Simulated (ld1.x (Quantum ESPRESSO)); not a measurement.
Logarithmic derivatives: Ag, TM

silver, norm-conserving Troullier–Martins (Kleinman–Bylander form), made with ld1.x (Quantum ESPRESSO) 7.5 (PBEsol, scalar-relativistic). Core [Ar] 3d10 4s2, reference 4p6 4d10 5s1 5p0. Waves: 5s (bound): rc 2.05 bohr; 4p (bound): rc 0.95 bohr; 4d (bound): rc 1.50 bohr. Local part: all-electron potential smoothed inside 1.05 bohr (lloc = -1). Core correction: a·sin(br)/r model core inside 0.45 bohr.

The phase is arctan(r·u′/u) with u = r·R(r), unwrapped; energies in Ry, scanned from -6 to 5 Ry. A pole is an energy at which the radial function vanishes at the test radius. The pseudo phase is shifted by a multiple of π to meet the all-electron one at the reference energy, and phase errors are pseudo minus all-electron; the curves can meet again beyond the range given. Levels narrower than the energy grid can be missing from the lists of poles.

| channel | radius (bohr) | reference energy (Ry) | poles, all-electron | poles, pseudo | unbroken range about the reference energy with phases within 0.05 rad | phase error 1 Ry above the reference energy (rad) |
| --- | --- | --- | --- | --- | --- | --- |
| s | 2.24 | -0.32 | 3.64 | 1.14, 4.73 | below 0.3 | -0.125 |
| p | 2.24 | -4.30 | -4.21 | -4.21, 5.00 | below 0.9 | -0.000 |
| d | 2.24 | -0.55 | -0.07 | -0.07 | the whole range | -0.000 |

Note: ghost state, extra bound levels that the all-electron valence spectrum of the same l lacks: s at -288.6 eV. A true bound ghost makes a file unfit for plane-wave use.

Phases in the p channel:

```
E (Ry)  all-electron  pseudo
 -6.00         1.363   1.363
 -5.48         1.343   1.343
 -4.96         1.302   1.301
 -4.44         0.757   0.755
 -3.92        -1.713  -1.713
 -3.40        -1.774  -1.774
 -2.88        -1.808  -1.808
 -2.36        -1.841  -1.841
 -1.84        -1.879  -1.879
 -1.32        -1.928  -1.929
 -0.80        -1.998  -2.001
 -0.28        -2.111  -2.117
  0.24        -2.316  -2.330
  0.76        -2.744  -2.784
  1.28        -3.485  -3.547
  1.80        -4.057  -4.097
  2.32        -4.331  -4.356
  2.84        -4.473  -4.492
  3.36        -4.559  -4.574
  3.88        -4.617  -4.630
  4.40        -4.660  -4.673
  4.92        -4.694  -4.708
```

The calculation behind this took 1.5 s (wall time) on one thread (processor not recorded).
